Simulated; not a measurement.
An input meant for MoC4N4O4⁺, that is Mo(NCO)4 with one electron fewer (charge 1, doublet; atoms displaced at random, 0.03 Å in each coordinate).

```yaml
crystal:
  periodic: [false, false, false]
  atoms:
    - {symbol: Mo, position_ang: [-0.012689, -0.022881, 0.010724]}
    - {symbol: N, position_ang: [0.842189, -1.440928, 0.952556]}
    - {symbol: C, position_ang: [1.403465, -2.440440, 1.502434]}
    - {symbol: O, position_ang: [1.842229, -3.309640, 2.026680]}
    - {symbol: N, position_ang: [1.109889, 1.486214, 0.509075]}
    - {symbol: C, position_ang: [1.847505, 2.451334, 0.857591]}
    - {symbol: O, position_ang: [2.543809, 3.373034, 1.125494]}
    - {symbol: N, position_ang: [-0.106630, 0.132022, -1.847745]}
    - {symbol: C, position_ang: [-0.188142, 0.307456, -3.139237]}
    - {symbol: O, position_ang: [-0.273719, 0.398950, -4.250710]}
    - {symbol: N, position_ang: [-1.859298, -0.170725, 0.499701]}
    - {symbol: C, position_ang: [-3.064955, -0.380244, 0.788122]}
    - {symbol: O, position_ang: [-4.184253, -0.477595, 1.129837]}
basis:
  gaussian: {orbitals: def2-SVPD}
total_charge: 1
magnetization: {spin_polarized: true, initial_magnetization: 1}
hamiltonian: {xc: {name: HF}}
correlation: {method: mp2, frozen_orbitals: {Mo: 0}}
scf: {omitted_lower_state_checks: [starts]}
```

```sh
$ dft run in.yaml --threads 4 --pin off --events-out ev --progress --plain --max-ram 6963MiB
```

It prints (some lines left out):

```
Functional definition: HF
Error: "frozen_orbitals" has no count for N
```

Problem. What is wrong with this run?

Solution. Frozen orbitals are typed for one element alone, and the program wants a count for each (the count typed has to fit that element's core, too). The program refused the input.

Cost: the calculation behind this (13 atoms in its input) lasted 0.05 s of wall time on 4 threads of Intel Xeon Platinum 8259CL. The host was shared with other jobs. The program was a development build.
